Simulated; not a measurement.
Excited configurations of Pu3+: one electron is placed in a higher orbital outside [Rn] 5f4. The ground configuration is [Rn] 5f5. Method: scalar-relativistic Kohn-Sham, BLYP, spin-polarised, spherical densities, finite nucleus; open shells are filled with parallel spins first (spin-orbit coupling, left out, can overturn this in heavy ions); Fermi nuclear charge, rms radius 5.8948 fm; computed with a radial shooting solver on a logarithmic mesh with Libxc functionals. Excitation = E - E(ground); binding = E(ion) - E, where the ion is the core of charge +4; n* = 4/sqrt(2 binding) in atomic units, and the quantum defect is n - n*.

outer orbital,excitation (eV),binding (eV),n*,quantum defect,eigenvalue (eV)
6d,7.220,29.278,2.727,3.273,-24.730
6f,22.651,13.846,3.965,2.035,-11.599
7s,8.094,28.403,2.768,4.232,-24.972
7p,14.834,21.663,3.170,3.830,-18.971
7d,21.757,14.740,3.843,3.157,-12.959
7f,27.318,9.180,4.870,2.130,-7.960

The Delta-SCF ionisation energy is 36.498 eV (NIST Atomic Spectra Database: 35.0 eV, semi-empirical). Self-interaction in the functional shifts the binding energies and quantum defects, so they are the method's values and not measured ones. Open shells are spherical and high-spin; term and fine-structure splittings are not resolved. Spin-orbit splitting is averaged out at the scalar-relativistic level.

Time and hardware: 8 timed runs behind this needed 0.44 to 0.55 s of wall time each (median 0.45 s), on one thread (processor not recorded).
